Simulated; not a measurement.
Po LXXI, 14 electrons, occupied as [Ne] 3s2 3p2.

All-electron calculation, scalar-relativistic Kohn-Sham, BLYP, spin-polarised, spherical densities, finite nucleus; open shells are filled with parallel spins first (spin-orbit coupling, left out, can overturn this in heavy ions); Fermi nuclear charge, rms radius 5.5628 fm. Program: a radial shooting solver on a logarithmic mesh with Libxc functionals.

Energy parts (hartree):
part                       energy
total                 -16033.0110
kinetic                18929.5897
electron-nucleus      -36074.8144
Hartree                 1296.4060
exchange-correlation    -184.1922

Orbitals (lengths in bohr, moments of r in powers of bohr; <r^-3> diverges for s and p1/2):
1s up: occ. 1; eigenvalue (hartree) -3656.164; <r^4> 3.127e-07
1s down: occ. 1; eigenvalue (hartree) -3655.823; <r^4> 3.127e-07
2s up: occ. 1; eigenvalue (hartree) -838.7351; <r^4> 0.00004232
2s down: occ. 1; eigenvalue (hartree) -838.4766; <r^4> 0.00004225
2p up: occ. 3; eigenvalue (hartree) -749.4743; <r^4> 0.00003496; <r^-3> 33420
2p down: occ. 3; eigenvalue (hartree) -749.1204; <r^4> 0.00003491; <r^-3> 33410
3s up: occ. 1; eigenvalue (hartree) -339.5888; <r^4> 0.001145
3s down: occ. 1; eigenvalue (hartree) -338.4104; <r^4> 0.001148
3p up: occ. 2; eigenvalue (hartree) -313.5796; <r^4> 0.001185; <r^-3> 9481
3p down: occ. 0; eigenvalue (hartree) -312.4123; <r^4> 0.001190; <r^-3> 9480

The highest occupied level is 3p up at -8532.9 eV. Summed over all electrons, <r^2> = 0.1478 bohr^2, which gives a Langevin (diamagnetic) susceptibility term of -0.117 x 10^-6 cm^3/mol. The density falls to 0.001 e/bohr^3 at r = 0.48 bohr. For comparison, the ionisation energy in NIST's Atomic Spectra Database is 9050 eV (theoretical). In exact Kohn-Sham theory the highest level is minus the ionisation energy; the functional's error, spin-orbit coupling or QED terms that a run lacks, the filling of open shells and the uncertainty of a tabulated value can all part the two. The spin density at the nucleus is -156.7 e/bohr^3 (1s -204.3, 2s 5.7, 3s 41.8). The electron density at the nucleus is 3.488e+06 e/bohr^3 (large components only). Spin moment in Bohr magnetons: 2.

The run behind this took 0.11 s on one thread (processor not recorded).
